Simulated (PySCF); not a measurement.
# Static response to an electric field

Species: WCp(CN)(CO)3, C9H5NO3W (singlet state).
Geometry (PBE0-D3(BJ)/def2-SVP, Å), atoms numbered from 1 in this order:
```
atom  x, y, z in Å
W1    -0.0536    0.0294   -0.5204
C2    -1.0457    0.6972    1.4678
C3     0.3301    1.0502    1.5859
C4     1.0889   -0.1490    1.5763
C5     0.1978   -1.2489    1.4465
C6    -1.1296   -0.7300    1.3844
H7    -1.8856    1.3900    1.4868
H8     0.7330    2.0577    1.6792
H9     2.1748   -0.2134    1.6198
H10    0.4839   -2.2991    1.4220
H11   -2.0445   -1.3180    1.3331
C12    1.9515   -0.1306   -1.2395
N13    3.0694   -0.2220   -1.5544
C14    0.2741    1.7007   -1.5912
O15    0.4640    2.6791   -2.1526
C16   -1.7784    0.2757   -1.5220
O17   -2.7624    0.4230   -2.0938
C18   -0.0619   -1.5376   -1.7840
O19   -0.0685   -2.4609   -2.4596
```

Level: B3LYP/def2-SVPD (PySCF), static field, nuclei fixed, core orbitals frozen in the response. The polarisability tensor in these axes (au):

```
x   156.90  -1.16  -0.01
y    -1.16 147.06  -0.43
z    -0.01  -0.43 153.32
```

Task: Diagonalise the tensor; give its mean and Δα, where Δα² is half the sum of the squared differences of the eigenvalues.

Result: Principal values 146.90, 153.35 and 157.03 au; mean 152.43 au = 22.59 Å³ = 25.13 × 10⁻⁴⁰ C²·m²/J; Δα = 8.88 au (6 % of the mean).

Task: What is the dipole moment, and where does it point?

Result: (-4.37, 0.13, 5.81) D, 7.27 D in size, pointing from the negative to the positive side. Measured along this direction, the outermost atoms are N13 at the negative end and H7 and H11 at the positive end.

Task: Molar refractivity from α?

Result: Lorentz–Lorenz: R = (4π/3)N_A α = 2.5225 cm³/(mol·Å³) × 22.59 Å³ = 57.0 cm³/mol, in the limit of long wavelengths.

Task: Refractivity n − 1 of an ideal gas of it at 400 K and 1 atm, from the electronic α?

Result: N = p/kT = 1.8347 × 10¹⁹ cm⁻³, so n − 1 = 2π × N × 22.59 × 10⁻²⁴ cm³ = 2604 × 10⁻⁶ at long wavelengths, for an ideal gas.

Task: Orientational against electronic polarisability at 400 K (dilute gas, rigid molecules)?

Result: In Gaussian units μ²/3kT = 319.20 Å³ against 22.59 Å³, a ratio of 14.13; the Debye molar polarisation (4π/3)N_A(α + μ²/3kT) is 862.2 cm³/mol, leaving out the vibrational part.

Isolated species at its PBE0-D3(BJ)/def2-SVP geometry, gas phase. Atoms past krypton carry effective core potentials; spin–orbit coupling is left out.

These values come from a run that also computed excited states. On an AMD EPYC 9R45 with 2 threads, no GPU, shared host with 96 logical CPUs at a one-minute load of 48, this took 72 s wall, 2.8 min CPU (with the writing of density and orbital grids) and 2.3 GiB of memory at its peak.
